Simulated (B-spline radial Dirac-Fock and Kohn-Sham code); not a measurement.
Calculated with a radial finite-basis atomic code, using Dirac-Fock densities.

Question: This computed X-ray form factor belongs to an atom or ion in its tabulated ground configuration. Which?

```
sin θ/λ (Å⁻¹)      f₀
         0.12  46.789
         0.21  46.357
         0.38  44.946
         0.56  42.713
         0.83  38.360
         1.82  22.225
         2.22  18.351
         3.29  13.082
         5.93   6.087
```

Answer: Md⁵⁴⁺, with 47 electrons in [Kr] 4d10 4f1. f₀ tends to the number of electrons as s goes to zero, which the first rows give only roughly, and the rate of fall reflects the nuclear charge, 101.
